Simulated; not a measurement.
Basis sets compared for Ag(CO)(SMe) (C₂H₃AgOS). The state is a singlet with charge 0. Geometry PBE0-D4/def2-SVP. The program on 4 threads of Arm Neoverse V2 on a shared host; times are rough, and most runs start from earlier orbitals.

```xyz
8

Ag    0.983    0.500   -0.966
C     2.097   -0.170   -2.519
O     2.710   -0.559   -3.383
S    -0.249    1.348    0.789
C    -1.223   -0.069    1.407
H    -0.584   -0.884    1.775
H    -1.909   -0.465    0.646
H    -1.825    0.297    2.251
```

In the def2 sets Ag takes a core potential; there is no spin–orbit coupling.

Binding counts from free atoms (Ag doublet, C triplet, O triplet, S triplet, H doublet) in the same basis, without a counterpoise term.

```
                         level  functions  energy (Eh)  HOMO (eV)  LUMO (eV)  binding per atom (eV)  wall time
               PBE-D4/def2-SVP        106    -697.8457      -4.79      -3.20                   4.04     0.96 s
PBE-D4/def2-TZVP (with forces)        188    -698.2019      -4.91      -3.26                   4.01      2.1 s
           r2SCAN-D4/def2-TZVP        188    -698.4719      -5.05      -3.14                   3.90      3.8 s
              PBE0-D4/def2-SVP        106    -697.8563      -5.66      -2.39                   3.88      1.5 s
             PBE0-D4/def2-TZVP        188    -698.2086      -5.77      -2.42                   3.86      2.3 s
```

Estimate the rows for PBE-D4/def2-TZVPD, r2SCAN-D4/def2-TZVPD, PBE0-D4/def2-TZVPD.


| level | functions | energy (Eh) | HOMO (eV) | LUMO (eV) | binding per atom (eV) | wall time |
| --- | --- | --- | --- | --- | --- | --- |
| PBE-D4/def2-TZVPD | 227 | -698.2037 | -4.95 | -3.30 | 4.01 | 2.6 s |
| r2SCAN-D4/def2-TZVPD | 227 | -698.4732 | -5.08 | -3.16 | 3.90 | 4.9 s |
| PBE0-D4/def2-TZVPD | 227 | -698.2100 | -5.81 | -2.45 | 3.86 | 3.3 s |
